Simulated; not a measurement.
Reactions of C₈H₁₈ (`CCC(C)CC(C)C`).

Isolated molecules relaxed with PBE0-D4/def2-TZVP; ΔE leaves out vibrations. CCSD(T)/CBS adds triple-zeta CCSD(T) − MP2 to the extrapolated MP2 energy (def2 sets, frozen cores). This one scheme is used for every species. DFT in def2-TZVPP. def2 core potentials past Kr. For Ga, Sn outer-core shells are correlated without core-valence functions, which leaves a few kJ/mol of doubt a bond. Scalar relativity is left out up to krypton. Each species was taken in one conformer, which may not be the lowest.

```json
{"reaction": "`CCC(C)CC(C)C` + H₂O → `CC(C)CO` + `CCCC`", "ωB97X-V (kcal/mol)": "8.9", "HF/CBS(def2) (kcal/mol)": "3.2", "ωB97M-V (kcal/mol)": "9.9", "CCSD(T)/CBS(def2) (kcal/mol)": "12.1"}
{"reaction": "`CCC(C)CC(C)C` + `[OH][Sn][Cl]` → `CC(C)[O][Sn][Cl]` + `CCC(C)C`", "ωB97X-V (kcal/mol)": "4.2", "HF/CBS(def2) (kcal/mol)": "2.2", "ωB97M-V (kcal/mol)": "4.9", "CCSD(T)/CBS(def2) (kcal/mol)": "5.4"}
{"reaction": "`CCC(C)CC(C)C` + `[OH][GaH2]` → `C[O][GaH2]` + `CC(C)CC(C)C`", "ωB97X-V (kcal/mol)": "12.4", "HF/CBS(def2) (kcal/mol)": "10.0", "ωB97M-V (kcal/mol)": "13.1", "CCSD(T)/CBS(def2) (kcal/mol)": "13.9"}
{"reaction": "`CCC(C)CC(C)C` + `OC(=S)S` → `CCOC(=S)S` + `CCCC(C)C`", "ωB97X-V (kcal/mol)": "11.6", "HF/CBS(def2) (kcal/mol)": "9.6", "ωB97M-V (kcal/mol)": "12.6", "CCSD(T)/CBS(def2) (kcal/mol)": "12.6"}
{"reaction": "`CCC(C)CC(C)C` + H₂S → `CCC(C)CS` + propane", "ωB97X-V (kcal/mol)": "2.4", "HF/CBS(def2) (kcal/mol)": "-0.1", "ωB97M-V (kcal/mol)": "2.7", "CCSD(T)/CBS(def2) (kcal/mol)": "3.0"}
{"reaction": "`CCC(C)CC(C)C` + `SBS` → `CSBS` + `CCCC(C)CC`", "ωB97X-V (kcal/mol)": "2.8", "HF/CBS(def2) (kcal/mol)": "0.9", "ωB97M-V (kcal/mol)": "3.0", "CCSD(T)/CBS(def2) (kcal/mol)": "3.1"}
{"reaction": "`CCC(C)CC(C)C` + `FC1BN1` → `CN1BC1F` + `CC(C)CC(C)C`", "ωB97X-V (kcal/mol)": "1.6", "HF/CBS(def2) (kcal/mol)": "0.1", "ωB97M-V (kcal/mol)": "2.1", "CCSD(T)/CBS(def2) (kcal/mol)": "2.1"}
{"reaction": "`CCC(C)CC(C)C` + `C#CCCC` → `CC#CCCC` + `CCCC(C)CC`", "ωB97X-V (kcal/mol)": "-4.2", "HF/CBS(def2) (kcal/mol)": "-6.4", "ωB97M-V (kcal/mol)": "-3.8", "CCSD(T)/CBS(def2) (kcal/mol)": "-3.1"}
{"reaction": "`CCC(C)CC(C)C` + `NC=C=O` → `CC(N)=C=O` + `CCCCC(C)C`", "ωB97X-V (kcal/mol)": "-1.8", "HF/CBS(def2) (kcal/mol)": "-4.4", "ωB97M-V (kcal/mol)": "-1.5", "CCSD(T)/CBS(def2) (kcal/mol)": "-1.6"}
{"reaction": "`CCC(C)CC(C)C` + H₂ → `CCCC(C)C` + ethane", "ωB97X-V (kcal/mol)": "-13.9", "HF/CBS(def2) (kcal/mol)": "-21.6", "ωB97M-V (kcal/mol)": "-13.6", "CCSD(T)/CBS(def2) (kcal/mol)": "-12.9"}
```

Largest T1 diagnostic: 0.017, for `OC(=S)S`.

Wall-clock times of runs on species here (2 to 26 atoms): PBE0-D4/def2-TZVPP single point (28 runs), 0.05 to 21 s each on 2 to 6 threads, plus one NVIDIA H100 GPU for 10 of the runs; wB97X-V/def2-TZVPP single point (28 runs), 0.15 to 25 s each on 2 to 6 threads, plus one NVIDIA H100 GPU for 10 of the runs; PBE0-D4/def2-TZVP relaxation (28 runs), 0.15 s to 2.7 min each on 2 to 6 threads, plus one NVIDIA H100 GPU for 10 of the runs; PBE0-D4/def2-TZVP vibrational analysis (18 runs), 0.15 s to 9.2 min each on 2 to 4 threads, plus one NVIDIA H100 GPU for one of the runs. They ran on various AMD EPYC, Arm Neoverse and Intel Xeon processors (where recorded). Some hosts and some GPUs were shared, and the program was a development build.
